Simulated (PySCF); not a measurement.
## Spin–spin coupling constants

Cartesian coordinates in Å; atom numbers follow the order of the lines, from 1:
```xyz
14

C     2.1690   -0.3146   -0.1291
O     1.0119    0.4543   -0.4175
C    -0.0547    0.2124    0.4230
C    -1.2230    1.1372    0.0273
O    -2.1954    0.2584   -0.4922
C    -1.7988   -1.0172   -0.3656
O    -2.4245   -1.9586   -0.7133
O    -0.5941   -1.0846    0.2420
H     1.9624   -1.3822   -0.2298
H     2.9162   -0.0092   -0.8566
H     2.5252   -0.1052    0.8848
H     0.2464    0.2953    1.4809
H    -0.8999    1.8309   -0.7524
H    -1.6415    1.6826    0.8763
```

Indirect spin–spin couplings were computed at B3LYP/pcJ-1 (without the spin–dipole term) (PySCF) on a GFN2-xTB structure, for the isolated molecule, without vibrational or relativistic corrections. Couplings are averaged over pairs made equivalent by symmetry, fast rotation or ring inversion, so a value needn't be that of the named pair in this geometry, while other rotamers aren't included; one pair stands for each set, and the list holds a selection of those of at least 0.8 Hz over up to four bonds, among pairs with at least one C or H atom (others weren't computed).

Isotopes: $^{13}$C, $^{1}$H, $^{17}$O. Couplings to quadrupolar nuclei such as 17O and 33S are rarely resolved in practice.

```tsv
pair	bonds	J (Hz)
C1, O2	1	22.3
C1, H9	1	148.9
O2, C3	1	27.6
C3, C4	1	37.6
C3, O8	1	26.6
C3, H12	1	179.8
C4, O5	1	?
C4, H13	1	162.1
C4, H14	1	?
O5, C6	1	?
C6, O7	1	?
C6, O8	1	?
O2, H9	2	?
C4, C6	2	1.2
C4, H12	2	4.3
O5, H13	2	-8.8
O5, H14	2	-8.2
O8, H12	2	-15.9
H13, H14	2	-9.7
C1, H12	3	3.9
C3, H9	3	5.3
C6, H12	3	6.2
C6, H13	3	?
C6, H14	3	2.2
H12, H13	3	2.9
H12, H14	3	?
```

**Question.** Estimate the withheld couplings, with signs.

**Answer.** 
- $^{1}J$(C4,O5) = 22.9 Hz (bond length 1.410 Å)
- $^{1}J$(C4,H14) = 158.1 Hz (bond length 1.092 Å, sp3 carbon)
- $^{1}J$(O5,C6) = 28.5 Hz (bond length 1.342 Å)
- $^{1}J$(C6,O7) = 20.7 Hz (bond length 1.183 Å)
- $^{1}J$(C6,O8) = 29.4 Hz (bond length 1.351 Å)
- $^{2}J$(O2,H9) = -6.2 Hz (mean over equivalent pairs that range from -13.5 to -2.6 Hz in this conformer)
- $^{3}J$(C6,H13) = 4.8 Hz (dihedral angle 122°)
- $^{3}J$(H12,H14) = 7.1 Hz (dihedral angle 5°)

The B3LYP/pcJ-1 indirect spin-spin coupling run behind this (14 atoms in its input) took 52 s on one thread (processor not recorded).
